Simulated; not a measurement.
Species: No3+. Configuration: [Rn] 5f13. Method: Dirac Kohn-Sham, Slater X-alpha with alpha = 0.624, spin-unpolarised, spherical densities, point nucleus; open shells fill j = l - 1/2 first; computed with a radial shooting solver on a logarithmic mesh with Libxc functionals.

Unscreened Slater integrals over Kohn-Sham orbitals (eV). Large and small components are both included.

\begin{tabular}{lr}
integral & value \\ \hline
F0(5f7/2,5f7/2) & 23.937 \\
F2(5f7/2,5f7/2) & 11.793 \\
F4(5f7/2,5f7/2) & 7.6862 \\
F6(5f7/2,5f7/2) & 5.6409 \\
F0(5f7/2,5f5/2) & 24.316 \\
F2(5f7/2,5f5/2) & 11.992 \\
F4(5f7/2,5f5/2) & 7.8224 \\
G2(5f7/2,5f5/2) & 11.970 \\
G4(5f7/2,5f5/2) & 7.8103 \\
G6(5f7/2,5f5/2) & 5.7353 \\
F0(5f7/2,6p3/2) & 17.775 \\
F2(5f7/2,6p3/2) & 7.3917 \\
G2(5f7/2,6p3/2) & 4.4530 \\
G4(5f7/2,6p3/2) & 3.3237 \\
F0(5f7/2,6p1/2) & 20.305 \\
G4(5f7/2,6p1/2) & 4.9160 \\
F0(5f5/2,5f5/2) & 24.713 \\
F2(5f5/2,5f5/2) & 12.213 \\
F4(5f5/2,5f5/2) & 7.9760 \\
F0(5f5/2,6p3/2) & 17.913 \\
F2(5f5/2,6p3/2) & 7.2924 \\
G2(5f5/2,6p3/2) & 4.2067 \\
G4(5f5/2,6p3/2) & 3.1684 \\
F0(5f5/2,6p1/2) & 20.515 \\
G2(5f5/2,6p1/2) & 6.5559 \\
F0(6p3/2,6p3/2) & 15.389 \\
F2(6p3/2,6p3/2) & 8.4139 \\
F0(6p3/2,6p1/2) & 16.654 \\
G2(6p3/2,6p1/2) & 8.2001 \\
F0(6p1/2,6p1/2) & 18.469 \\
\end{tabular}

Time and hardware: the run behind this needed 0.41 s (wall time) on one thread (processor not recorded).
